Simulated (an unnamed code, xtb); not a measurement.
One start, two levels: H8Si4 (intended: SMILES [SiH2]1[SiH2][SiH2][SiH2]1), bond Si3-H9 stretched by 1.4 A.

```xyz
12

Si     0.2460     1.3599     0.8904
Si    -0.6543     0.9246    -1.1061
Si    -0.4000    -1.2639    -0.7437
Si     0.5003    -0.8286     1.2528
H      1.5363     2.0552     0.7756
H     -0.7243     1.9646     1.8147
H      0.1900     1.4043    -2.2100
H     -2.0705     1.3138    -1.1709
H      1.4942    -2.4445    -2.5482
H     -1.6903    -1.9592    -0.6290
H      1.9165    -1.2177     1.3177
H     -0.3440    -1.3083     2.3568
```
Charge 0, spin multiplicity 1.

With GFN2-xTB in xtb 6.7.1 the first stationary point (minimum) lies 77.3 kcal/mol below the start; the intended bonds are there; point group D4h.

**Question.** What does PBE0-D3(BJ)/def2-TZVP, restricted in the unnamed code give from the same start?

**Answer.** The same connectivity: the first stationary point (minimum) lies 95.4 kcal/mol below the start; the intended bonds are there; point group D2d.
Distances (Å): Si1–Si2 2.351, Si1–Si4 2.351, Si1–H5 1.490, Si1–H6 1.487, Si2–Si3 2.351, Si2–H7 1.487, Si2–H8 1.490, Si3–Si4 2.351, Si3–H9 1.490, Si3–H10 1.487, Si4–H11 1.487, Si4–H12 1.490; angles (°): Si2–Si1–Si4 86.6, Si2–Si1–H5 109.3, Si2–Si1–H6 120.1, Si4–Si1–H5 109.3, Si4–Si1–H6 120.1, H5–Si1–H6 109.4, Si1–Si2–Si3 86.6, Si1–Si2–H7 120.1, Si1–Si2–H8 109.3, Si3–Si2–H7 120.1, Si3–Si2–H8 109.3, H7–Si2–H8 109.3, Si2–Si3–Si4 86.6, Si2–Si3–H9 109.3 (the first ones only).  Bonds are judged by distance (1.2 times the sum of covalent radii, 1.32 for bridging hydrogen, 1.5 where pieces are held stiffly; atoms across a flat four-ring of two O, N, S or halogen bridges, and doubly bridged s-block atoms, are not joined).
